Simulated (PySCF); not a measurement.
C7H12O.
Atom-mapped SMILES: `[CH3:1][O:2][C@H:3]1[CH:4]=[CH:5][CH2:6][CH2:7][CH2:8]1` (hydrogens: H9, H10, H11 on C1; H12 on C3; H13 on C4; H14 on C5; H15, H16 on C6; H17, H18 on C7; H19, H20 on C8)

The same species was optimised twice, with GFN2-xTB and with PBE0-D3(BJ)/def2-SVP (PySCF), and the same property calculations (PySCF, gas phase) were run on both structures.

| coordinate | GFN2-xTB | PBE0-D3(BJ)/def2-SVP | change |
| --- | --- | --- | --- |
| C4=C5 (Å) | 1.322 | 1.336 | +0.014 |
| O2–C3 (Å) | 1.418 | 1.408 | -0.010 |
| C1–O2 (Å) | 1.402 | 1.392 | -0.010 |
| C3–C8 (Å) | 1.534 | 1.527 | -0.007 |
| C5–C6 (Å) | 1.497 | 1.499 | +0.002 |
| C3–C4 (Å) | 1.503 | 1.501 | -0.002 |
| C7–C8 (Å) | 1.525 | 1.523 | -0.002 |
| C6–C7 (Å) | 1.526 | 1.526 | 0.000 |
| C6–C7–C8 (°) | 110.3 | 111.4 | +1.1 |
| C3–C8–C7 (°) | 109.6 | 110.5 | +0.9 |
| C5–C6–C7 (°) | 111.4 | 112.0 | +0.6 |
| C4–C3–C8 (°) | 110.3 | 110.9 | +0.6 |
| C4–C5–C6 (°) | 123.8 | 123.4 | -0.4 |
| O2–C3–C4 (°) | 106.9 | 107.2 | +0.3 |
| C1–O2–C3 (°) | 114.9 | 114.9 | 0.0 |
| O2–C3–C8 (°) | 113.3 | 113.4 | +0.1 |
| C1–O2–C3–C4 (°) | 166 | 166 | 0 |

Rotational constants: A = 4357, B = 1413, C = 1136 MHz (GFN2-xTB) against A = 4334, B = 1415, C = 1135 MHz (PBE0-D3(BJ)/def2-SVP). Point groups within 0.08 Å: C1 and C1.

On the GFN2-xTB structure: HOMO (eV) -6.91 [PBE0/pcSseg-1]; LUMO (eV) 0.51 [PBE0/pcSseg-1]; dipole (D) 1.49 [PBE0/pcSseg-1]; GIAO shielding of C1 (ppm) 128.5 [PBE0/pcSseg-1]; GIAO shielding of O2 (ppm) 290.0 [PBE0/pcSseg-1]; GIAO shielding of C3 (ppm) 105.6 [PBE0/pcSseg-1]; GIAO shielding of C4 (ppm) 46.6 [PBE0/pcSseg-1]; GIAO shielding of C5 (ppm) 51.8 [PBE0/pcSseg-1]; GIAO shielding of C6 (ppm) 157.4 [PBE0/pcSseg-1]; GIAO shielding of C7 (ppm) 162.5 [PBE0/pcSseg-1]; GIAO shielding of C8 (ppm) 156.5 [PBE0/pcSseg-1].

Question: What do these properties become on the PBE0-D3(BJ)/def2-SVP structure?

Answer: 
```
                                    property          level  on GFN2-xTB  on PBE0-D3(BJ)/def2-SVP  change
                                   HOMO (eV)  PBE0/pcSseg-1        -6.91                    -6.89   +0.02
                                   LUMO (eV)  PBE0/pcSseg-1         0.51                     0.44   -0.07
                                  dipole (D)  PBE0/pcSseg-1         1.49                     1.48   -0.01
energy, GFN2-xTB geometry as zero (kcal/mol)  PBE0/pcSseg-1          0.0                     -0.4    -0.4
                  GIAO shielding of C1 (ppm)  PBE0/pcSseg-1        128.5                    128.0    -0.5
                  GIAO shielding of O2 (ppm)  PBE0/pcSseg-1        290.0                    292.3    +2.3
                  GIAO shielding of C3 (ppm)  PBE0/pcSseg-1        105.6                    106.7    +1.1
                  GIAO shielding of C4 (ppm)  PBE0/pcSseg-1         46.6                     43.2    -3.4
                  GIAO shielding of C5 (ppm)  PBE0/pcSseg-1         51.8                     48.8    -3.0
                  GIAO shielding of C6 (ppm)  PBE0/pcSseg-1        157.4                    156.4    -1.0
                  GIAO shielding of C7 (ppm)  PBE0/pcSseg-1        162.5                    161.7    -0.8
                  GIAO shielding of C8 (ppm)  PBE0/pcSseg-1        156.5                    156.0    -0.5
```

The heavy atoms differ by 0.013 Å rms after alignment. Among bonds between heavy atoms C4=C5 changes most (+0.014 Å). Changes are differences of the printed values. Neither structure is proved a minimum here.

Wall time of the runs with 20 atoms in the input: PBE0/pcSseg-1 NMR shielding (2 runs), 33 to 37 s each; PBE0-D3(BJ)/def2-SVP geometry optimisation, 60 s. They ran on one thread (processor not recorded). Each time covers all that its run computed.
